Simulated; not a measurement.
Two structures of CH8SSi2, singlet, reached by relaxing down either side of one saddle point (PBE0-D4/def2-TZVP). Energies are electronic, without zero-point energy. Basis: def2-TZVPP and def2-QZVPP; cores frozen in the correlated methods. Extrapolation: Hartree–Fock as exp(−7.88 √X), correlation as X^−2.97. First:

Si1  (-0.278, -0.023, -0.710)
Si2  (1.772, 0.574, 0.247)
S3  (-0.163, -2.070, -1.356)
H4  (0.201, -2.549, -0.154)
H5  (-0.491, 0.718, -1.983)
C6  (-1.709, 0.273, 0.457)
H7  (2.061, -0.350, 1.380)
H8  (1.749, 1.965, 0.780)
H9  (2.867, 0.459, -0.752)
H10  (-2.648, -0.035, -0.007)
H11  (-1.582, -0.295, 1.382)
H12  (-1.778, 1.333, 0.716)
(Å)

Second:

```xyz
12
angstrom
Si -0.8436 -0.5921 -0.9744
Si 2.0830 0.3379 0.4178
S -0.7998 -2.4387 -1.5882
H 0.8358 -0.4957 0.5105
H -0.1431 0.5171 -1.6829
C -1.9464 0.1122 0.3428
H 2.9265 0.0058 1.5912
H 1.6785 1.7642 0.4501
H 2.7694 0.0089 -0.8510
H -2.8621 0.4770 -0.1345
H -2.2235 -0.6531 1.0683
H -1.4746 0.9564 0.8504
```

Q: Which bonds change from the first to the second?

A: CH₈SSi₂ ([CH3][SiH]([SiH3])[SH]) → CH₄SSi ([CH3][SiH][S]) + SiH₄; bonds formed: Si2–H4; bonds broken: Si1–Si2, S3–H4.

Q: Give the saddle point's structure and its height above each. (To be estimated.)

A: Computed: 211.3 kJ/mol above the first and 111.3 kJ/mol above the second (CCSD(T) at an estimated basis limit (MP2 extrapolated from triple and quadruple zeta, plus CCSD(T) − MP2 in triple zeta)).
```json
{"atom": "Si1", "x (Å)": "-0.5527", "y (Å)": "-0.3521", "z (Å)": "-0.8514"}
{"atom": "Si2", "x (Å)": "1.7144", "y (Å)": "0.2465", "z (Å)": "0.2814"}
{"atom": "S3", "x (Å)": "-0.4171", "y (Å)": "-2.3285", "z (Å)": "-1.2862"}
{"atom": "H4", "x (Å)": "0.8209", "y (Å)": "-1.1528", "z (Å)": "-0.4828"}
{"atom": "H5", "x (Å)": "-0.3522", "y (Å)": "0.6749", "z (Å)": "-1.9109"}
{"atom": "C6", "x (Å)": "-1.6609", "y (Å)": "0.2810", "z (Å)": "0.4974"}
{"atom": "H7", "x (Å)": "1.8465", "y (Å)": "-0.2765", "z (Å)": "1.6633"}
{"atom": "H8", "x (Å)": "1.3756", "y (Å)": "1.6952", "z (Å)": "0.3107"}
{"atom": "H9", "x (Å)": "2.9608", "y (Å)": "0.0336", "z (Å)": "-0.4929"}
{"atom": "H10", "x (Å)": "-2.6922", "y (Å)": "0.1492", "z (Å)": "0.1505"}
{"atom": "H11", "x (Å)": "-1.5435", "y (Å)": "-0.3092", "z (Å)": "1.4074"}
{"atom": "H12", "x (Å)": "-1.4997", "y (Å)": "1.3386", "z (Å)": "0.7134"}
```

The T1 diagnostic stays at or below 0.016.

Labels in which every atom is bracketed show which atoms are joined, not bond orders.

For scale, one of the runs: CCSD(T)/def2-TZVPP, 269 basis functions, launched by `dft run in.yaml --threads 4 --pin off --events-out ev --progress --plain --max-ram 9574MiB`. Hardware: 4 CPU threads of an Arm Neoverse V2, shared host. Wall time 98 s; peak host memory 6.2 GiB.
